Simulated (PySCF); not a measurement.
A mixed set of molecules.

All values: PBE0/def2-SVPD (PySCF) at PBE0-D3(BJ)/def2-SVP geometries, gas phase, one conformer each. Core orbitals are frozen in the response; Δα² is half the sum of the squared differences of the principal polarisabilities. The calculation is non-relativistic, for germanium too.

(1) Rank by mean static polarisability, highest first.
A. `C[SiH2]NC(C)=O`
B. `FC(F)(F)[CH2][GeH2][NH2]`
C. `CC(C)PC1=COC=C1`
D. `N#C[C@@H]1CC[C@@H](F)C1`
E. `C=CO[SiH2]NC`

(2) Rank by HOMO–LUMO gap, highest first.
A. `[SiH2](N)OCC=C`
B. `N#C[C@@H]1CC[C@@H](F)C1`
C. `CC(C)Pc1ccoc1`
D. `C[SiH2]NC(C)=O`
E. `C=CO[SiH2]NC`

(3) Rank by vertical ionisation energy (ΔSCF), highest first.
A. `CC(C)PC1=COC=C1`
B. `C[SiH2]NC(C)=O`
C. `C=CO[SiH2]NC`
D. `C=CCO[SiH2]N`
E. `N#C[C@@H]1CC[C@@H](F)C1`

Answers

(1) C (16.46 Å³), E (11.55 Å³), A (11.12 Å³), D (10.52 Å³), B (9.76 Å³).

(2) B (9.56 eV), D (7.74 eV), A (7.58 eV), E (7.05 eV), C (6.39 eV).

(3) E (11.33 eV), B (9.66 eV), D (9.23 eV), C (8.53 eV), A (8.17 eV).

All values together:

```
                  SMILES    formula  μ (D)  HOMO (eV)  LUMO (eV)  α (Å³)  Δα (Å³)  electrons  α per electron (Å³)  ΔSCF removal energy (eV)
            C=CO[SiH2]NC   C3H9NOSi   2.01      -6.66       0.40   11.55     3.96         56                0.206                      8.53
            C=CCO[SiH2]N   C3H9NOSi   2.12      -7.27       0.30   11.25     2.94         56                0.201                      9.23
           CC(C)Pc1ccoc1    C7H11OP   1.22      -6.46      -0.07   16.46     6.26         76                0.217                      8.17
 N#C[C@@H]1CC[C@@H](F)C1     C6H8FN   2.36      -9.32       0.24   10.52     2.52         60                0.175                     11.33
          C[SiH2]NC(C)=O   C3H9NOSi   3.16      -7.60       0.14   11.12     2.93         56                0.199                      9.66
[NH2][GeH2][CH2]C(F)(F)F  C2H6F3GeN   1.85      -7.57       0.14    9.76     1.73         84                0.116                      9.71
```

Conformers: `[CH2:1]=[CH:2][O:3][SiH2:4][NH:5][CH3:6]` with C1–C2–O3–Si4 -168°, C2–O3–Si4–N5 79°, O3–Si4–N5–C6 71°; `[CH2:1]=[CH:2][CH2:3][O:4][SiH2:5][NH2:6]` with C1–C2–C3–O4 1°, C2–C3–O4–Si5 -156°, C3–O4–Si5–N6 53°, O4–Si5–N6–H 64° and -96°; `[CH3:1][CH:2]([CH3:3])[PH:4][c:5]1[cH:6][cH:7][o:8][cH:9]1` with C1–C2–P4–C5 -177°, C2–P4–C5–C6 -85°; `[N:1]#[C:2][C@@H:3]1[CH2:4][CH2:5][C@@H:6]([F:7])[CH2:8]1` with C2–C3–C4–C5 -83°, C3–C4–C5–C6 -44°, C4–C5–C6–F7 -82°, C5–C6–C8–C3 -11°; `[CH3:1][SiH2:2][NH:3][C:4]([CH3:5])=[O:6]` with C1–Si2–N3–C4 -63°, Si2–N3–C4–C5 -179°; `[NH2:1][GeH2:2][CH2:3][C:4]([F:5])([F:6])[F:7]` with H–N1–Ge2–C3 66° and -58°, N1–Ge2–C3–C4 53°.

Task: By how much does the ΔSCF value exceed −ε(HOMO) over the species that have both?

Result: By 1.71 to 2.14 eV, 1.96 eV on average, over 6 species.

Cost: 6 timed runs behind this (TDDFT PBE0/def2-SVPD; inputs of 13 to 20 atoms) took 90 s to 5 min of wall time each (median 3.4 min), on one thread of various Arm Neoverse processors (where recorded). Some hosts were shared, so the times are rough.
